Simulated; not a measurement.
Tm2+, configuration [Kr] 4d10 4f13 5s1.5 5p6 6p0.5 (fractional occupations, a model configuration).

Calculated with a radial shooting solver on a logarithmic mesh with Libxc functionals: Dirac Kohn-Sham, Wu-Cohen GGA, spin-unpolarised, spherical densities, finite nucleus; open shells fill j = l - 1/2 first; Fermi nuclear charge, rms radius 5.2256 fm.

Energy parts (eV):
total: -369473.88
kinetic: 408997.68
electron-nucleus: -914582.88
Hartree: 143875.50
exchange-correlation: -7764.18

Orbitals (lengths in bohr, moments of r in powers of bohr):
orbital,occ.,eigenvalue (eV),<r^4>,<r>
1s1/2,2,-59216.07,8.086e-07,0.02002
2s1/2,2,-10000.32,0.0001244,0.08431
2p1/2,2,-9535.370,0.00007588,0.07007
2p3/2,4,-8555.075,0.0001046,0.07746
3s1/2,2,-2261.167,0.004697,0.2206
3p1/2,2,-2056.032,0.004201,0.2103
3p3/2,4,-1849.055,0.005336,0.2242
3d3/2,4,-1498.057,0.003727,0.1973
3d5/2,6,-1452.815,0.004012,0.2016
4s1/2,2,-459.8847,0.1145,0.4980
4p1/2,2,-377.3382,0.1281,0.5063
4p3/2,4,-330.6239,0.1635,0.5384
4d3/2,4,-194.6155,0.2263,0.5655
4d5/2,6,-186.1241,0.2452,0.5769
4f5/2,6,-22.0483,2.012,0.7776
4f7/2,7,-20.8388,2.272,0.7948
5s1/2,1.5,-71.6139,4.231,1.223
5p1/2,2,-49.0789,7.082,1.371
5p3/2,4,-43.1385,9.530,1.476
6p1/2,0.5,-11.9498,412.1,3.863
6p3/2,0,-11.2492,510.3,4.089

The highest occupied level is 6p1/2 at -11.950 eV. The electron density at the nucleus is 9.488e+05 e/bohr^3.

Cost: the calculation behind this needed 0.16 s on one thread (processor not recorded).
